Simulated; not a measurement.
Mc, 115 electrons, occupied as [Rn] 5f14 6d10 7s2 7p3 (a chosen configuration; the ground configuration is not known).

Method: scalar-relativistic Kohn-Sham, LDA (Slater exchange, Perdew-Wang correlation), spin-polarised, spherical densities, finite nucleus; open shells are filled with parallel spins first (spin-orbit coupling, left out, can overturn this in heavy ions); Fermi nuclear charge, rms radius 6.1 fm (estimated from 0.836 A^(1/3) + 0.57 fm); computed with a radial shooting solver on a logarithmic mesh with Libxc functionals.

Energy parts (Ry):
| part | energy |
|---|---|
| total | -100805.2448 |
| kinetic | 136723.1342 |
| electron-nucleus | -271644.0989 |
| Hartree | 35505.8396 |
| exchange-correlation | -1390.1198 |

Orbitals (lengths in bohr, moments of r in powers of bohr):
| orbital | occ. | eigenvalue (Ry) | <r> | <r^2> | <r^4> |
|---|---|---|---|---|---|
| 1s up | 1 | -15192.36 | 0.009307 | 0.0001277 | 5.229e-08 |
| 1s down | 1 | -15192.36 | 0.009307 | 0.0001277 | 5.229e-08 |
| 2s up | 1 | -3135.639 | 0.03913 | 0.001849 | 6.235e-06 |
| 2s down | 1 | -3135.638 | 0.03913 | 0.001849 | 6.235e-06 |
| 2p up | 3 | -2308.840 | 0.04013 | 0.001989 | 8.054e-06 |
| 2p down | 3 | -2308.839 | 0.04013 | 0.001989 | 8.054e-06 |
| 3s up | 1 | -846.3271 | 0.1026 | 0.01211 | 0.0002238 |
| 3s down | 1 | -846.3261 | 0.1026 | 0.01211 | 0.0002238 |
| 3p up | 3 | -626.6584 | 0.1132 | 0.01491 | 0.0003487 |
| 3p down | 3 | -626.6574 | 0.1132 | 0.01491 | 0.0003487 |
| 3d up | 5 | -500.6536 | 0.1048 | 0.01282 | 0.0002846 |
| 3d down | 5 | -500.6527 | 0.1048 | 0.01282 | 0.0002846 |
| 4s up | 1 | -245.3423 | 0.2187 | 0.05404 | 0.004161 |
| 4s down | 1 | -245.3410 | 0.2187 | 0.05404 | 0.004160 |
| 4p up | 3 | -174.3541 | 0.2480 | 0.06984 | 0.007033 |
| 4p down | 3 | -174.3528 | 0.2480 | 0.06984 | 0.007033 |
| 4d up | 5 | -126.5109 | 0.2563 | 0.07545 | 0.008577 |
| 4d down | 5 | -126.5095 | 0.2563 | 0.07545 | 0.008576 |
| 4f up | 7 | -83.08148 | 0.2425 | 0.06768 | 0.007650 |
| 4f down | 7 | -83.08022 | 0.2425 | 0.06768 | 0.007650 |
| 5s up | 1 | -65.71079 | 0.4290 | 0.2059 | 0.05864 |
| 5s down | 1 | -65.70862 | 0.4290 | 0.2059 | 0.05864 |
| 5p up | 3 | -41.83649 | 0.5004 | 0.2809 | 0.1106 |
| 5p down | 3 | -41.83421 | 0.5004 | 0.2809 | 0.1106 |
| 5d up | 5 | -24.20923 | 0.5624 | 0.3579 | 0.1862 |
| 5d down | 5 | -24.20640 | 0.5624 | 0.3579 | 0.1862 |
| 5f up | 7 | -8.22268 | 0.6559 | 0.4976 | 0.4021 |
| 5f down | 7 | -8.21898 | 0.6558 | 0.4975 | 0.4018 |
| 6s up | 1 | -12.99193 | 0.8611 | 0.8251 | 0.9459 |
| 6s down | 1 | -12.98635 | 0.8611 | 0.8251 | 0.9456 |
| 6p up | 3 | -6.32115 | 1.077 | 1.295 | 2.404 |
| 6p down | 3 | -6.31454 | 1.076 | 1.293 | 2.391 |
| 6d up | 5 | -1.60793 | 1.477 | 2.497 | 10.17 |
| 6d down | 5 | -1.58295 | 1.463 | 2.443 | 9.619 |
| 7s up | 1 | -1.39373 | 2.066 | 4.796 | 34.54 |
| 7s down | 1 | -1.32471 | 2.039 | 4.669 | 32.75 |
| 7p up | 3 | -0.36103 | 3.230 | 11.96 | 236.0 |
| 7p down | 0 | -0.25896 | 3.325 | 12.88 | 294.3 |

The highest occupied level is 7p up at -4.912 eV. Spin moment in Bohr magnetons: 3. Summed over all electrons, <r^2> = 94.58 bohr^2, which gives a Langevin (diamagnetic) susceptibility term of -74.9 x 10^-6 cm^3/mol.

The calculation behind this needed 3 s on one thread (processor not recorded).
